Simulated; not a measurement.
Breaking the H–H spacing in H4 chain (multiplicity 1 held). Energies count from the point at 0.900 Å.
Geometry at that point (charge 0, multiplicity 1):
```xyz
4

H      0.000     0.000     0.000
H      0.000     0.000     0.900
H      0.000     0.000     1.800
H      0.000     0.000     2.700
```

Restricted levels (R-, RO-) in cc, def2 and unpolarised 6-31G sets keep to the state of the molecule at rest. Active spaces are followed from rest. Curves can end on different states.

Codes used: unnamed code (Gaussian orbitals). Values without a source in brackets are computed.

**Question.** One of these levels gives 656.9 kJ/mol for the energy at R = 3.600 Å. Which?
A) R-MP2/cc-pVDZ
B) CASSCF(4,4)/cc-pVDZ
C) R-HF/cc-pVDZ
D) R-CCSD/cc-pVDZ

**Answer.** D, R-CCSD/cc-pVDZ. The others give 1539.0 (R-HF/cc-pVDZ), 970.2 (R-MP2/cc-pVDZ), 598.9 (CASSCF(4,4)/cc-pVDZ). At this spacing restricted CCSD has broken down: its total energy falls below that of four separate H atoms in the same basis, so its value is too low, a failure of the method and not the true energy to pull the chain apart.

Doubts at one or more of the structures used: a restricted determinant that unrestricted orbitals would lower (R-HF/cc-pVDZ, R-MP2/cc-pVDZ, R-CCSD/cc-pVDZ); other coupled-cluster roots lie near (R-CCSD/cc-pVDZ); T1 above 0.05 (R-CCSD/cc-pVDZ).

The program is a code for electronic structure.
